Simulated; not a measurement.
Values are calculated unless marked as measured or tabulated.
Po III, 82 electrons, occupied as [Hg] 6p2. Code: a radial shooting solver on a logarithmic mesh with Libxc functionals. Model: Dirac Kohn-Sham, PBE, spin-unpolarised, spherical densities, point nucleus; open shells fill j = l - 1/2 first.

Normalised radial functions P(r) = r R(r) (large component), r in bohr:

r,4f7/2
0.0008071,0.0000
0.0009396,0.0000
0.001094,0.0000
0.001273,0.0000
0.001482,0.0000
0.001712,0.0000
0.001993,0.0000
0.00232,0.0000
0.002701,0.0000
0.003145,0.0000
0.003661,0.0000
0.004262,0.0000
0.004961,0.0000
0.005776,0.0000
0.006724,0.0000
0.007828,0.0001
0.009113,0.0001
0.01052,0.0002
0.01225,0.0004
0.01426,0.0007
0.0166,0.0012
0.01933,0.0020
0.0225,0.0035
0.0262,0.0059
0.0305,0.0100
0.03551,0.0166
0.04133,0.0272
0.04812,0.0438
0.05602,0.0694
0.06521,0.1078
0.07531,0.1603
0.08768,0.2378
0.1021,0.3431
0.1188,0.4799
0.1383,0.6485
0.161,0.8437
0.1875,1.0532
0.2183,1.2568
0.2541,1.4288
0.2958,1.5420
0.3444,1.5741
0.4009,1.5153
0.4667,1.3720
0.539,1.1765
0.6275,0.9357
0.7305,0.6916
0.8504,0.4717
0.99,0.2943
1.152,0.1665
1.342,0.0846
1.562,0.0381
1.818,0.0150
2.117,0.0051
2.464,0.0014
2.869,0.0003
3.313,0.0001
3.857,0.0000
4.49,0.0000
5.227,0.0000
6.086,0.0000
7.085,0.0000
8.248,0.0000

4f7/2: eigenvalue -187.14 eV, 0 radial nodes, <r> = 0.432 bohr, 90 % of the charge inside 0.682 bohr.

Cost: the run behind this needed 0.15 s (wall time) on one thread (processor not recorded).
